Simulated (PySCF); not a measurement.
One of the candidates below gave these computed data.

All candidates are C7H9NO.

| technique | computed result |
| --- | --- |
| UV, first state | lowest singlet excitation: 4.95 eV (251 nm, f = 0.040) [TDDFT wB97X-D/def2-SVPD] |
| Polarisability | 97.5 au [wB97X-D/def2-SVPD] |
| Rotational structure | rotational constants A, B, C: 3.617, 1.135, 0.869 GHz [PBE0-D3(BJ)/def2-SVP] |
| Dipole | 0.93 D [wB97X-D/def2-SVPD] |

The electronic properties come from PySCF, for the isolated species, density fitting. Levels stand in brackets. One conformer (not necessarily the lowest) at the PBE0-D3(BJ)/def2-SVP geometry, without solvent, vibrations or thermal averaging.

Task: Which candidate is it?
A. `C=C=C=CCNC(C)=O`
B. `COc1cccc(N)c1`
C. `COCc1ccncc1`

Result: B. It is `COc1cccc(N)c1`. Numbering: `[CH3:1][O:2][c:3]1[cH:4][cH:5][cH:6][c:7]([NH2:8])[cH:9]1`. Its formula, C7H9NO, gives 4 degrees of unsaturation: 1 ring and 3 π bonds in the structure found (Kekulé form). By its constants the optimised geometry is an asymmetric top.

The others, at the same levels:
- `C=C=C=CCNC(C)=O` fails: its computed lowest singlet excitation is 4.10 eV (302 nm, f = 0.001) (against 4.95 eV), static isotropic polarisability is 112.7 au (against 97.5 au) and rotational constant A is 6.314 GHz (against 3.617 GHz).
- `COCc1ccncc1` fails: its computed lowest singlet excitation is 5.10 eV (243 nm, f = 0.004) (against 4.95 eV), static isotropic polarisability is 92.5 au (against 97.5 au) and rotational constant A is 5.030 GHz (against 3.617 GHz).

Each candidate is one conformer, not necessarily the lowest. The conformers computed, where there is a choice (atom-mapped SMILES and torsion angles):
- `[CH3:1][O:2][c:3]1[cH:4][cH:5][cH:6][c:7]([NH2:8])[cH:9]1`: C1–O2–C3–C4 -1°, H–N8–C7–C6 23°, H–N8–C7–C6 161°
- `[CH2:1]=[C:2]=[C:3]=[CH:4][CH2:5][NH:6][C:7]([CH3:8])=[O:9]`: C3–C4–C5–N6 -119°, C4–C5–N6–C7 -112°, C5–N6–C7–C8 178°
- `[CH3:1][O:2][CH2:3][c:4]1[cH:5][cH:6][n:7][cH:8][cH:9]1`: C1–O2–C3–C4 179°, O2–C3–C4–C5 -4°

Wall times with 18 atoms in the input: PBE0-D3(BJ)/def2-SVP geometry optimisation (3 runs), 63 s to 2 min each; TDDFT wB97X-D/def2-SVPD (3 runs), 77 s to 5.1 min each. They ran on one thread (processor not recorded). Each time covers all that its run computed.
